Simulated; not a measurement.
A set of 12 reactions (group exchange), with CCSD(T)/CBS values in kJ/mol:

```tsv
reaction	ΔE
`CC(C)[NH][AlH][Cl]` + `[CH3][GeH2][CH3]` → `[CH3][GeH2][AlH][Cl]` + `CNC(C)C`	136.6
`C[O][Hf]([OH])([SeH])[O]C` + `C=COC` → `C=C(C)OC` + `C[O][Hf]([OH])([OH])[SeH]`	-68.4
`OB(O)[O][Zn][F]` + `CCS` → `C[CH](S)[Zn][F]` + `OB(O)O`	54.1
`C[S][SnH2][CH3]` + `[CH3][AlH][SH]` → `C[CH2][AlH][SH]` + `C[S][SnH3]`	51.6
`OC[SiH](O)S` + `CCCCCCC` → `CCCCC(CC)CO` + `O[SiH2]S`	19.6
`C[Se]C=N` + `C=CC1(C)CO1` → `C=C[Se]C=N` + `CC1(C)CO1`	-4.6
`CC(F)[SiH3]` + `CCC1=C[SiH2]1` → `[SiH3]C1=C[SiH2]1` + `CCC(C)F`	-44.5
`C[NH][Al]([CH3])[Cl]` + CH₄ → `[CH3][Al]([CH3])[Cl]` + CH₃NH₂	99.3
`C#[C][GeH2][CH2]Cl` + `[ZnH2]` → `Cl[CH2][ZnH]` + `C#[C][GeH3]`	-3.3
`CC([SiH3])(Cl)Cl` + `N[SiH](F)Cl` → `N[Si](F)([SiH3])Cl` + `CC(Cl)Cl`	-1.8
`O=C=[N][Ge]([F])([F])[F]` + GeH₄ → `[F][Ge]([F])([F])[GeH3]` + `N=C=O`	-3.7
`[CH3][AlH][CH2]Br` + `BN` → `[CH3][AlH][BH]N` + `CBr`	38.3
```

Computed with an electronic-structure code on PBE0-D4/def2-TZVP structures; ΔE is electronic, products minus reactants. CCSD(T)/CBS adds triple-zeta CCSD(T) − MP2 to the extrapolated MP2 energy (def2 sets, frozen cores). This one scheme is used for every species. DFT in def2-TZVPP. B3LYP here is the variant with VWN-RPA as its local correlation; programs differ in this. Elements past krypton have def2 core potentials. For Br, Ge, Hf, Se, Sn outer-core shells are correlated without core-valence functions, which leaves a few kJ/mol of doubt a bond. Scalar relativity is left out up to krypton. One conformer a species, not always the lowest.

**Question.** Give the mean, mean absolute and largest difference (level minus CCSD(T)/CBS, kJ/mol) for: PBE-D4, PBE0-D4, B2PLYP, PBE, r2SCAN, PBE0, B3LYP, HF/def2-TZVPP, MP2/def2-TZVPP, SCS-MP2/def2-TZVPP, HF/def2-QZVPP, SCS-MP2/def2-QZVPP, HF/CBS(def2), CCSD/CBS(def2). (Estimate.)

**Answer.** Computed: 
```tsv
level	mean	mean absolute	largest
PBE-D4	-6.4	10.5	-21.4
PBE0-D4	-4.7	7.3	-14.1
B2PLYP	0.5	2.8	7.3
PBE	-7.0	11.9	-22.2
r2SCAN	-1.9	4.3	9.1
PBE0	-5.2	8.2	-16.1
B3LYP	-1.9	6.6	12.2
HF/def2-TZVPP	5.0	8.4	30.4
MP2/def2-TZVPP	3.0	4.9	12.3
SCS-MP2/def2-TZVPP	3.7	4.7	15.4
HF/def2-QZVPP	5.5	8.7	30.3
SCS-MP2/def2-QZVPP	3.3	3.5	10.4
HF/CBS(def2)	5.5	8.7	30.3
CCSD/CBS(def2)	0.3	0.9	3.4
```

The largest T1 diagnostic in the set is 0.018, for `N=C=O` (customary mark 0.02).

CCSD(T)/CBS is a level of theory with its own doubt, and the functionals carry their triple-zeta basis error, so these figures describe this set and don't rank the functionals.

Wall times of runs on species here (3 to 27 atoms): PBE-D4/def2-TZVPP single point (48 runs), 0.3 to 23 s each on 2 to 4 threads, plus one NVIDIA H100 GPU for 4 of the runs; MP2/def2-QZVPP single point (37 runs), 4.9 to 55 s each on 2 to 4 threads, plus one NVIDIA H100 GPU for 5 of the runs; CCSD(T)/def2-QZVPP single point (7 runs), 4.8 to 33 s each on 2 threads, plus one NVIDIA H100 GPU for 3 of the runs; PBE0-D4/def2-TZVP vibrational analysis (35 runs), 1.7 s to 6.4 min each on 2 to 4 threads, plus one NVIDIA H100 GPU for 2 of the runs. They ran on various AMD EPYC, Arm Neoverse and Intel Xeon processors (where recorded). Some hosts and some GPUs were shared, so the times are rough. The program was a development build.
